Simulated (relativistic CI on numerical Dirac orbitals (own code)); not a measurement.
## Energy levels of No90+

Calculated at this level of theory: Dirac-Coulomb-Breit CI, separate exchange-only KLI orbitals for each configuration, a model potential for QED, unscaled Slater integrals (own radial code, finite nucleus).

Configurations in the expansion (outside the closed core [Ne]): 3s2, 3s 3p, 3p2, 3s 3d, 3d2, 3p 3d, 3p 4s, 3s 4s, 3d 4s, 3s 4p, 3s 4d, 3s 4f, 3s 5s, 3s 5p, 4s2, 3s 5d. Levels of other configurations are missing.

```
No.  Configuration  Term  J   E (eV)    %  Lifetime (s)  jj configuration (%)
  1            3s2    1S  0      0.0   99                         closed (99)
  2          3s 3p   3P°  0    241.8  100                      3s 3p1/2 (100)
  3          3s 3p   3P°  1    267.4   69      2.26e-11        3s 3p1/2 (100)
  4            3p2    3P  0    570.7   67      3.76e-12          3p1/2^2 (99)
  5          3s 3p   3P°  2   2063.7  100      3.49e-11        3s 3p3/2 (100)
  6          3s 3p   1P°  1   2120.0   68      1.54e-14        3s 3p3/2 (100)
  7            3p2    1D  2   2355.0   42      2.98e-13      3p1/2 3p3/2 (63)
  8            3p2    3P  1   2368.5   98      2.23e-14      3p1/2 3p3/2 (98)
  9          3s 3d    3D  1   2384.1   98      2.51e-14         3s 3d3/2 (98)
 10          3s 3d    3D  2   2418.6   45      1.25e-14         3s 3d3/2 (63)
 11          3p 3d   3F°  2   2640.7   75      9.09e-12     3p1/2 3d3/2 (100)
 12          3p 3d   3D°  1   2699.4   51      2.08e-14     3p1/2 3d3/2 (100)
 13          3s 3d    3D  3   2745.6  100      6.75e-13        3s 3d5/2 (100)
 14          3s 3d    1D  2   2771.1   64      3.92e-13         3s 3d5/2 (99)
 15          3p 3d   3P°  2   3035.1   48      6.28e-13     3p1/2 3d5/2 (100)
 16          3p 3d   3F°  3   3041.1   47      7.57e-13     3p1/2 3d5/2 (100)
 17            3p2    3P  2   4200.2   66      1.05e-14         3p3/2^2 (100)
 18            3p2    1S  0   4230.6   67      1.06e-14         3p3/2^2 (100)
 19          3p 3d   3D°  2   4486.6   53      1.20e-14     3p3/2 3d3/2 (100)
 20          3p 3d   3F°  3   4500.6   52      1.26e-14     3p3/2 3d3/2 (100)
 21          3p 3d   3P°  1   4502.0   55      1.19e-14     3p3/2 3d3/2 (100)
 22          3p 3d   3P°  0   4502.2  100      1.18e-14     3p3/2 3d3/2 (100)
 23            3d2    3F  2   4790.3   69      1.41e-14         3d3/2^2 (100)
 24          3p 3d   3F°  4   4831.4  100      2.19e-14     3p3/2 3d5/2 (100)
 25            3d2    3P  0   4832.7   64      1.34e-14         3d3/2^2 (100)
 26          3p 3d   1D°  2   4848.5   45      2.03e-14     3p3/2 3d5/2 (100)
 27          3p 3d   3D°  3   4874.3   68      2.05e-14     3p3/2 3d5/2 (100)
 28          3p 3d   1P°  1   4894.2   62      1.94e-14     3p3/2 3d5/2 (100)
 29            3d2    3F  3   5146.0  100      2.74e-14     3d3/2 3d5/2 (100)
 30            3d2    3P  2   5163.4   50      2.63e-14     3d3/2 3d5/2 (100)
 31            3d2    1G  4   5167.2   77      2.86e-14     3d3/2 3d5/2 (100)
 32            3d2    3P  1   5173.3  100      2.58e-14     3d3/2 3d5/2 (100)
 33            3d2    3F  4   5514.3   77      3.64e-13         3d5/2^2 (100)
 34            3d2    1D  2   5531.0   48      3.16e-13         3d5/2^2 (100)
 35            3d2    1S  0   5572.1   63      2.42e-13         3d5/2^2 (100)
 36          3s 4s    3S  1   7257.9  100      2.68e-15           3s 4s (100)
 37          3s 4s    1S  0   7283.7  100      2.75e-15           3s 4s (100)
 38          3s 4p   3P°  0   7381.7  100      9.33e-15        3s 4p1/2 (100)
 39          3s 4p   3P°  1   7383.5   67      3.11e-15        3s 4p1/2 (100)
 40          3p 4s   3P°  0   7541.6  100      3.51e-15        3p1/2 4s (100)
 41          3p 4s   3P°  1   7543.3   67      3.04e-15        3p1/2 4s (100)
 42          3s 4p   3P°  2   8120.7  100      1.65e-14        3s 4p3/2 (100)
 43          3s 4p   1P°  1   8127.9   67      5.91e-15        3s 4p3/2 (100)
 44          3s 4d    3D  1   8237.4  100      2.42e-15        3s 4d3/2 (100)
 45          3s 4d    3D  2   8238.3   61      2.42e-15        3s 4d3/2 (100)
 46          3s 4d    3D  3   8392.7  100      2.06e-15        3s 4d5/2 (100)
 47          3s 4d    1D  2   8395.5   61      2.05e-15        3s 4d5/2 (100)
 48          3s 4f   3F°  2   8455.1  100      9.46e-16        3s 4f5/2 (100)
 49          3s 4f   3F°  3   8459.2   66      9.43e-16         3s 4f5/2 (99)
 50          3s 4f   3F°  4   8522.4  100      1.00e-15        3s 4f7/2 (100)
 51          3s 4f   1F°  3   8531.2   66      1.00e-15         3s 4f7/2 (99)
 52          3p 4s   3P°  2   9374.1  100      3.74e-15        3p3/2 4s (100)
 53          3p 4s   1P°  1   9381.2   67      2.20e-15        3p3/2 4s (100)
 54          3d 4s    3D  1   9658.7  100      2.56e-15        3d3/2 4s (100)
 55          3d 4s    3D  2   9660.5   61      2.57e-15        3d3/2 4s (100)
 56          3d 4s    3D  3  10024.2  100      2.78e-15        3d5/2 4s (100)
 57          3d 4s    1D  2  10028.1   61      2.82e-15        3d5/2 4s (100)
 58          3s 5s    3S  1  10444.1  100      3.46e-15           3s 5s (100)
 59          3s 5s    1S  0  10453.5  100      3.60e-15           3s 5s (100)
 60          3s 5p   3P°  0  10504.4  100      6.18e-15        3s 5p1/2 (100)
 61          3s 5p   3P°  1  10505.0   67      3.62e-15        3s 5p1/2 (100)
 62          3s 5p   3P°  2  10873.2  100      1.56e-14        3s 5p3/2 (100)
 63          3s 5p   1P°  1  10875.7   67      6.74e-15        3s 5p3/2 (100)
 64          3s 5d    3D  1  10929.8  100      3.11e-15        3s 5d3/2 (100)
 65          3s 5d    3D  2  10930.3   61      3.11e-15        3s 5d3/2 (100)
 66          3s 5d    3D  3  11009.6  100      2.80e-15        3s 5d5/2 (100)
 67          3s 5d    1D  2  11011.0   61      2.79e-15        3s 5d5/2 (100)
 68            4s2    1S  0  14585.6  100      1.36e-15          closed (100)
```

Energies count from the lowest computed level; ° marks odd parity; lifetimes are radiative, by E1, M1, E2, M2 decay to levels of this space only; some are left blank where a channel outside the calculation adds to the decay or the decay crosses a small, uncertain gap. Filled j subshells are mostly left out of the jj labels.

The mean weight of the leading LS term, summed over parents, in these 68 levels is 78 %, and that of the leading jj configuration (from the same eigenvectors) 99 %, so jj coupling describes them better and the LS labels are nominal.

At this charge energies of transitions that change n are usually good to better than 1 %, and those within a shell (Δn = 0) to a few per cent.

LS names give the leading component of a level, which can be under half, so a name can repeat, a term be missing and a line seem to break the LS rules.

Cost: the run behind this needed 0.68 s of wall time on one thread (processor not recorded).
